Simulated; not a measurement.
Reactions of BF2H3Si (`B[SiH](F)F`).

Calculated with an electronic-structure code (gas phase, PBE0-D4/def2-TZVP geometries, no zero-point term in ΔE). CBS: MP2 limit from def2 TZ/QZ plus the TZ coupled-cluster correction, frozen cores. This one scheme is used for every species. DFT in def2-TZVPP. For Ge outer-core shells are correlated without core-valence functions, which leaves a few kJ/mol of doubt a bond. Scalar relativity is left out up to krypton. One conformer a species, not always the lowest.

| reaction | PBE-D4 (kcal/mol) | B2PLYP (kcal/mol) | HF/CBS(def2) (kcal/mol) |
| --- | --- | --- | --- |
| `B[SiH](F)F` + `[OH][Al]([F])[O][SiH3]` → `B[Si](O)(F)F` + `[F][AlH][O][SiH3]` | -0.1 | 0.6 | -0.2 |
| `B[SiH](F)F` + `[CH3][Al]([F])[S][SiH3]` → `B[Si](F)(F)[SiH3]` + `[CH3][Al]([F])[SH]` | 12.5 | 16.2 | 18.6 |
| `B[SiH](F)F` + `N[SiH](Cl)Cl` → `F[SiH](F)N[SiH](Cl)Cl` + BH₃ | -21.8 | -25.1 | -27.0 |
| `B[SiH](F)F` + `N=CO` → `BN=CO` + `F[SiH2]F` | -35.3 | -35.1 | -30.7 |
| `B[SiH](F)F` + NH₃ → `B[SiH](N)F` + H–F | 16.4 | 19.3 | 22.6 |
| `B[SiH](F)F` + `[CH3][GeH3]` → `F[SiH](F)[CH2][GeH3]` + BH₃ | -8.1 | -9.7 | -9.8 |
| `B[SiH](F)F` + `N=C(F)CO` → `OC[SiH](F)F` + `BC(=N)F` | -7.7 | -7.7 | -4.5 |
| `B[SiH](F)F` + H₂S → `F[SiH](F)S` + BH₃ | -19.9 | -21.4 | -21.3 |
| `B[SiH](F)F` + `C=N` → `C=N[SiH](F)F` + BH₃ | -16.6 | -20.4 | -22.9 |
| `B[SiH](F)F` + H₂ → `B[SiH2]F` + H–F | 27.8 | 30.5 | 31.0 |

Q: Give the CCSD(T)/CBS values in the same order. (Estimate.)

A: Computed: 0.6, 16.8, -26.0, -32.6, 18.0, -10.8, -7.1, -21.2, -19.7, 29.8 kcal/mol.

Largest T1 diagnostic: 0.015, for `BN=CO`.

Wall-clock times of runs on species here (2 to 11 atoms): PBE-D4/def2-TZVPP single point (27 runs), 0.1 to 5.5 s each on 2 to 4 threads, plus one NVIDIA H100 GPU for one of the runs; PBE0-D4/def2-TZVP vibrational analysis (23 runs), 0.15 s to 2.3 min each on 2 to 4 threads. They ran on various AMD EPYC, Arm Neoverse and Intel Xeon processors (where recorded). Some hosts and some GPUs were shared, and the program was a development build.
